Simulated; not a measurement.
Saddle point of C2H7BO2, closed shell (C₂H₇BO₂ ([CH3][CH2][B]([OH])[OH]) → BH₃O₂ ([OH][BH][OH]) + C₂H₄ (C=C); bonds formed: B1–H4; bonds broken: B1–C2, C3–H4), PBE0-D4/def2-TZVP structure:

B1  (-0.576, 0.033, 0.302)
C2  (1.132, -0.437, -0.161)
C3  (0.698, 0.599, -0.965)
H4  (-0.890, 0.980, -0.482)
O5  (-0.565, 0.623, 1.594)
O6  (-1.315, -1.149, 0.000)
H7  (1.073, -1.457, -0.513)
H8  (1.758, -0.223, 0.693)
H9  (0.319, 0.406, -1.961)
H10  (0.990, 1.622, -0.762)
H11  (-0.368, -0.037, 2.261)
H12  (-2.255, -0.961, -0.005)
(Å)

Energies are electronic, without zero-point energy. Barriers and step energies count from the start structure reached by relaxing down the imaginary mode; all methods use the PBE0-D4 structures, on which another method's saddle can fall below an end. Computed with an electronic-structure code (basis: def2-TZVPP, with def2-QZVPP for the basis limit); correlated methods freeze the cores. B3LYP uses VWN-RPA correlation. Extrapolation: Hartree–Fock as exp(−7.88 √X), correlation as X^−2.97.

| method | barrier (eV) | step energy (eV) |
| --- | --- | --- |
| SPW92 | 2.683 | 1.684 |
| PBE-D4 | ? | 1.378 |
| BLYP-D4 | 2.850 | 1.120 |
| r2SCAN-D4 | 2.880 | 1.431 |
| B97M-V | 2.986 | 1.419 |
| PBE0-D4 | 2.921 | 1.504 |
| B3LYP-D4 | 2.990 | 1.245 |
| r2SCAN0-D4 | 2.997 | 1.518 |
| BHLYP-D4 | ? | 1.354 |
| CAM-B3LYP-D4 | 3.081 | 1.345 |
| wB97X-V | 3.035 | 1.451 |
| wB97M-V | 2.972 | 1.378 |
| B2PLYP | 3.031 | 1.271 |
| PBE-QIDH | 3.041 | 1.549 |
| RPA on PBE | 2.948 | 1.260 |
| HF | 3.516 | 1.195 |
| MP2 | ? | 1.407 |
| CCSD | 3.129 | 1.341 |
| CCSD(T) | 3.024 | 1.319 |

(1) Fill in the withheld barriers. (To be estimated.)

T1 diagnostic: at most 0.013.

Results:

(1) Computed: MP2 3.012; BHLYP-D4 3.193; PBE-D4 2.744 eV. Each is the energy of the saddle less that of the start structure, by the same method.

For comparison, the barrier by CCSD(T) at an estimated basis limit (MP2 extrapolated from triple and quadruple zeta, plus CCSD(T) − MP2 in triple zeta) is 3.048 eV.

Labels in which every atom is bracketed show which atoms are joined, not bond orders.

For scale, one of the runs: CCSD(T)/def2-TZVPP, 253 basis functions (an equivalent command: `dft run in.yaml --threads 4`). The run took 2.9 min on 4 CPU threads (shared host), with 6 GiB of host memory at its peak.
